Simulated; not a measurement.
Geometry optimisation, UKS PBE-D4/def2-SVP.

input.yaml

```yaml
crystal:
  periodic: [false, false, false]
  atoms:
    - { symbol: Si, position_ang: [0.15613, 1.41972, -0.31764] }
    - { symbol: C, position_ang: [-0.13729, -0.27188, 0.3543] }
    - { symbol: O, position_ang: [0.18835, -1.45231, -0.2547] }
    - { symbol: S, position_ang: [0.89073, -1.30256, 1.30147] }
    - { symbol: H, position_ang: [-1.09792, 1.60704, -1.08343] }
magnetization:
  spin_polarized: true
  initial_magnetization: 1
basis:
  gaussian: { orbitals: def2-SVP }
hamiltonian:
  xc: pbe
  dispersion: d4
relax:
  f_tol: 0.015
  max_steps: 40
```

Run as:

```bash
$ dft run input.yaml --threads 1 --pin off --max-ram 2048MiB --backend cpu --events-out ev --progress --plain --runs-dir out
```

Task: Where does it end, and by what steps?

Result: The run ended unconverged. After 39 steps the energy has fallen by 4.074 eV; S4 moved furthest, 1.89 Å. Parted: C2–S4, O3–S4. Joined: Si1–S4.

```csv
step,energy less start (eV),largest force component (eV/Å),accepted
0,0.0000,2.359,yes
2,-0.5004,1.958,yes
4,-0.6422,0.127,yes
6,-0.6469,0.062,yes
8,-0.6491,0.055,yes
10,-0.6495,0.031,yes
12,-1.4083,3.910,yes
14,0.1218,16.594,no
16,-2.0192,1.126,yes
18,-2.5207,1.959,yes
20,-3.1662,1.432,yes
22,-3.5677,1.169,yes
24,-3.6481,1.016,no
26,-3.7020,0.579,yes
28,-3.7259,0.272,yes
30,-3.7287,0.025,yes
32,-3.7311,0.053,yes
34,-3.7720,1.142,yes
36,-3.9616,0.714,yes
38,-4.0656,0.835,yes
39,-4.0744,0.321,yes
```

```xyz
5
Properties=species:S:1:pos:R:3
Si 0.180 0.748 0.212
C -0.732 -0.826 -0.222
O -1.306 -1.835 -0.134
S 1.917 0.269 1.116
H -0.059 1.643 -0.972
```

Run time: 89 s on 1 thread of Intel(R) Xeon(R) Platinum 8488C (Sapphire Rapids), on a shared host, peak memory 0.2 GiB.
